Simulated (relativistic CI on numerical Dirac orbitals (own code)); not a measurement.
**Po75+: computed level list**

Computed by Dirac-Coulomb-Breit CI, separate exchange-only KLI orbitals for each configuration, QED by a radiative potential, unscaled Slater integrals (own radial code, finite nucleus).

Configuration list (outside the closed core 1s2): 2s²2p⁵, 2s2p⁶, 2s²2p⁴3s, 2p⁶3s, 2s²2p⁴3p, 2p⁶3p, 2s²2p⁴3d, 2p⁶3d, 2s2p⁵3s, 2s2p⁵3p, 2s2p⁵3d, 2s²2p⁴4s, 2s²2p⁴4p, 2s²2p⁴4d, 2s²2p⁴4f, 2s²2p³3s², 2s²2p³3s3p, 2s²2p⁴5s, 2s²2p³3s3d, 2s²2p⁴5p, 2s2p⁵4s, 2s²2p³3p², 2s²2p⁴5d, 2s²2p⁴5f, 2s²2p⁴5g, 2s2p⁵4p, 2s²2p³3p3d, 2s2p⁵4d, 2s2p⁵4f, 2s2p⁴3s², 2s²2p³3d², 2s2p⁴3s3p, 2s2p⁴3s3d, 2s2p⁴3p², 2s2p⁵5s, 2s2p⁴3p3d. Levels of other configurations are missing.

The lowest level is 2s²2p⁵ ²P°3/2, with 100 % of that term; Hund's rules for 2s²2p⁵ give ²P° with J = 3/2, in agreement.

```tsv
No.	Configuration	Term	J	E (Ry)	%	Landé g	jj configuration (%)
1	2s²2p⁵	²P°	3/2	0.00	100	1.288	2p3/2^3 (100)
2	2s²2p⁵	²P°	1/2	185.08	100	0.600	2p1/2 2p3/2^4 (100)
3	2s2p⁶	²S	1/2	228.35	100	1.936	2s (100)
4	2p⁴(3P)3s	⁴P	5/2	803.00	68	1.429	2p3/2^2 3s (100)
5	2p⁴(3P)3s	²P	3/2	803.98	56	1.154	2p3/2^2 3s (100)
6	2p⁴(1S)3s	²S	1/2	808.84	66	1.978	2p3/2^2 3s (100)
7	2p⁴(3P)3p	⁴P°	3/2	815.40	31	1.424	2p3/2^2 3p1/2 (100)
8	2p⁴(3P)3p	²D°	5/2	815.49	37	1.163	2p3/2^2 3p1/2 (100)
9	2p⁴(1S)3p	²P°	1/2	820.89	74	0.639	2p3/2^2 3p1/2 (100)
10	2p⁴(3P)3p	⁴D°	7/2	867.77	68	1.301	2p3/2^2 3p3/2 (100)
11	2p⁴(3P)3p	²D°	5/2	867.79	51	1.299	2p3/2^2 3p3/2 (100)
12	2p⁴(1D)3p	²P°	1/2	867.87	51	1.262	2p3/2^2 3p3/2 (100)
13	2p⁴(3P)3p	²P°	3/2	872.15	48	1.298	2p3/2^2 3p3/2 (100)
14	2p⁴(1S)3p	²P°	3/2	874.49	71	1.310	2p3/2^2 3p3/2 (100)
15	2p⁴(3P)3d	⁴D	3/2	880.47	32	1.169	2p3/2^2 3d3/2 (100)
16	2p⁴(3P)3d	²F	7/2	880.57	38	1.075	2p3/2^2 3d3/2 (100)
17	2p⁴(3P)3d	⁴D	5/2	880.62	33	1.125	2p3/2^2 3d3/2 (99)
18	2p⁴(3P)3d	⁴P	1/2	880.96	52	1.713	2p3/2^2 3d3/2 (100)
19	2p⁴(1S)3d	²D	3/2	886.13	70	0.801	2p3/2^2 3d3/2 (99)
20	2p⁴(1D)3d	²F	7/2	892.29	50	1.225	2p3/2^2 3d5/2 (100)
21	2p⁴(3P)3d	⁴F	9/2	892.30	67	1.231	2p3/2^2 3d5/2 (100)
22	2p⁴(3P)3d	²P	1/2	893.56	63	1.127	2p3/2^2 3d5/2 (100)
23	2p⁴(3P)3d	²D	5/2	895.63	52	1.198	2p3/2^2 3d5/2 (99)
24	2p⁴(3P)3d	²P	3/2	895.70	48	1.193	2p3/2^2 3d5/2 (99)
25	2p⁴(1S)3d	²D	5/2	898.98	70	1.181	2p3/2^2 3d5/2 (100)
26	2p⁴(3P)3s	⁴P	3/2	989.18	88	1.641	2p1/2 2p3/2^3 3s (100)
27	2p⁴(3P)3s	²P	1/2	990.03	67	1.289	2p1/2 2p3/2^3 3s (100)
28	2p⁴(1D)3s	²D	5/2	990.64	68	1.283	2p1/2 2p3/2^3 3s (100)
29	2p⁴(1D)3s	²D	3/2	991.23	66	0.929	2p1/2 2p3/2^3 3s (100)
30	2p⁴(3P)3p	⁴P°	1/2	1001.05	51	1.747	2p1/2 2p3/2^3 3p1/2 (100)
31	2p⁴(3P)3p	⁴D°	3/2	1001.50	54	1.118	2p1/2 2p3/2^3 3p1/2 (100)
32	2p⁴(1D)3p	²F°	5/2	1002.47	52	1.017	2p1/2 2p3/2^3 3p1/2 (100)
33	2p⁴(1D)3p	²P°	3/2	1006.50	46	1.281	2p1/2 2p3/2^3 3p1/2 (100)
34	2s2p⁵3s	⁴P°	5/2	1026.22	99	1.553	2s 2p3/2^3 3s (99)
35	2s2p⁵3s	²P°	3/2	1028.71	72	1.385	2s 2p3/2^3 3s (99)
36	2s2p⁵3s	²P°	1/2	1034.50	87	0.865	2s 2p3/2^3 3s (99)
37	2s2p⁵3s	²P°	3/2	1035.33	80	1.376	2s 2p3/2^3 3s (99)
38	2s2p⁵3p	⁴P	3/2	1039.09	44	1.620	2s 2p3/2^3 3p1/2 (100)
39	2s2p⁵3p	²D	5/2	1039.11	44	1.287	2s 2p3/2^3 3p1/2 (100)
40	2s2p⁵3p	²P	1/2	1046.56	42	1.320	2s 2p3/2^3 3p1/2 (100)
41	2s2p⁵3p	²D	3/2	1046.66	58	0.970	2s 2p3/2^3 3p1/2 (100)
42	2p⁴(3P)3p	⁴D°	5/2	1053.91	55	1.391	2p1/2 2p3/2^3 3p3/2 (100)
43	2p⁴(3P)3p	²P°	1/2	1054.33	38	1.509	2p1/2 2p3/2^3 3p3/2 (99)
44	2p⁴(3P)3p	²D°	3/2	1054.43	54	1.189	2p1/2 2p3/2^3 3p3/2 (100)
45	2p⁴(1D)3p	²F°	7/2	1055.12	68	1.198	2p1/2 2p3/2^3 3p3/2 (100)
```

Energies count from the lowest computed level; ° marks odd parity. Percentages are summed over parent terms; the parents shown are those of the largest component, closed shells are left out there. Filled j subshells are mostly left out of the jj labels.

The mean weight of the leading LS term, summed over parents, in these 45 levels is 61 %, and that of the leading jj configuration (from the same eigenvectors) 100 %, so the LS labels are nominal.

At this charge energies of transitions that change n are usually good to better than 1 %, and those within a shell (Δn = 0) to a few per cent.

LS names give the leading component of a level, which can be under half, so a name can repeat, a term be missing and a line seem to break the LS rules.

Cost: the run behind this took 2.9 s (wall time) on one thread (processor not recorded).
